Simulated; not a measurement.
Values are calculated unless marked as measured or tabulated.
Problem. The table gives one normalised radial function P(r) = r R(r) (large component) of Sg+ in [Rn] 5f14 6d2 7s2 7p1 (r in bohr). Level of theory: Dirac Kohn-Sham, PBEsol, spin-unpolarised, spherical densities, finite nucleus; open shells are shared between the two j in proportion to 2j + 1; Fermi nuclear charge, rms radius 5.97 fm (estimated from 0.836 A^(1/3) + 0.57 fm) (a radial shooting solver on a logarithmic mesh with Libxc functionals).

| r | P |
|---|---|
| 0.002381 | 0.0034 |
| 0.003305 | 0.0059 |
| 0.004552 | 0.0099 |
| 0.006319 | 0.0164 |
| 0.008701 | 0.0259 |
| 0.01208 | 0.0389 |
| 0.01663 | 0.0531 |
| 0.02309 | 0.0635 |
| 0.0318 | 0.0593 |
| 0.04415 | 0.0276 |
| 0.06079 | -0.0299 |
| 0.08439 | -0.0823 |
| 0.1162 | -0.0654 |
| 0.1613 | 0.0404 |
| 0.2222 | 0.1195 |
| 0.3084 | 0.0272 |
| 0.4247 | -0.1453 |
| 0.5849 | -0.1216 |
| 0.812 | 0.1323 |
| 1.118 | 0.2819 |
| 1.552 | 0.1071 |
| 2.138 | -0.2636 |
| 2.968 | -0.5500 |
| 4.087 | -0.5447 |
| 5.673 | -0.3200 |
| 7.813 | -0.1127 |
| 10.85 | -0.0193 |

Which n and l does it have? It may be an empty orbital.

Solution. n = 7, l = 1: the number of nodes gives n - l - 1 = 5, the rise at small r points to l (this Dirac orbital starts outside the nucleus as r^gamma with gamma = sqrt((l + 1)^2 - (Z/c)^2) = 1.84; the j = 3/2 orbital of l + 1 starts with the same power, but with a smaller coefficient, and then steepens), and the extent must fit the shell. The curve is that of 7p3/2; the two j differ most near the nucleus, where j = l - 1/2 has the larger amplitude, and in heavy atoms j = l - 1/2 is also the more compact. 7p3/2: eigenvalue -7.475 eV, 5 radial nodes at r = 0.0521, 0.145, 0.324, 0.695, 1.71 bohr, <r> = 3.95 bohr, 90 % of the charge inside 5.74 bohr.

Run time: the calculation behind this needed 0.3 s on one thread (processor not recorded).
